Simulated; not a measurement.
Reactions of CH7NOSi2, SMILES `[SiH3]N[SiH]1CO1`.

Calculated with an electronic-structure code (gas phase, PBE0-D4/def2-TZVP geometries, no zero-point term in ΔE). CCSD(T)/CBS adds triple-zeta CCSD(T) − MP2 to the extrapolated MP2 energy (def2 sets, frozen cores). This one scheme is used for every species, atoms too. Functionals use def2-TZVPP. Open shells (•) are unrestricted, without spin–orbit coupling. Spin–orbit coupling would lower the free atoms: a little for C, O, Si. def2 core potentials past Kr. For Br, Te outer-core shells are correlated without core-valence functions, so the limit isn't a true one: a few kJ/mol of doubt a bond, and 10 to 20 or more in all where bonds break to atoms. Scalar relativity is left out up to krypton. Each species was taken in one conformer, which may not be the lowest.

```
                                                       reaction  B2PLYP (eV)  PBE-D4 (eV)  MP2/CBS(def2) (eV)  CCSD(T)/CBS(def2) (eV)
            `[SiH3]N[SiH]1CO1` + H₂S → `S[SiH]1CO1` + `N[SiH3]`         0.17         0.06                0.16                    0.19
               `[SiH3]N[SiH]1CO1` → C• + 7 H• + N• + O• + 2 Si•        43.29        44.24               44.48                   43.89
            `[SiH3]N[SiH]1CO1` + H–F → `F[SiH]1CO1` + `N[SiH3]`        -0.70        -0.61               -0.56                   -0.59
                       `[SiH3]N[SiH]1CO1` → `N[SiH2]C1O[SiH2]1`         0.78         0.66                0.76                    0.75
       `[SiH3]N[SiH]1CO1` + H₂Te → `[TeH][SiH]1CO1` + `N[SiH3]`         0.18         0.03                0.08                    0.15
                      `[SiH3]N[SiH]1CO1` → `N=C([SiH3])O[SiH3]`         0.65         0.61                0.87                    0.74
                        `[SiH3]N[SiH]1CO1` → `C=N[SiH2][SiH2]O`         0.25         0.18                0.42                    0.28
            `[SiH3]N[SiH]1CO1` + BH₃ → `B[SiH]1CO1` + `N[SiH3]`         0.94         0.65                1.07                    0.97
`[SiH3]N[SiH]1CO1` + `[SiH3]S` → `[SiH3]S[SiH]1CO1` + `N[SiH3]`         0.13        -0.01                0.06                    0.11
           `[SiH3]N[SiH]1CO1` + HBr → `Br[SiH]1CO1` + `N[SiH3]`        -0.18        -0.24               -0.20                   -0.16
```

Largest T1 diagnostic: 0.018, for `B[SiH]1CO1`.

Wall times of runs on species here (2 to 12 atoms): PBE-D4/def2-TZVPP single point (17 runs), 0.2 to 2.9 s each; PBE0-D4/def2-TZVPP single point (17 runs), 0.15 to 3.7 s each; PBE0-D4/def2-TZVP relaxation (17 runs), 0.6 to 84 s each; PBE0-D4/def2-TZVP vibrational analysis (13 runs), 1.2 s to 10 min each; CCSD(T)/def2-TZVPP single point (17 runs), 0.25 s to 3.4 min each. They ran on 2 to 4 threads of various AMD EPYC, Arm Neoverse and Intel Xeon processors (where recorded). Some hosts were shared with other jobs. The program was a development build.
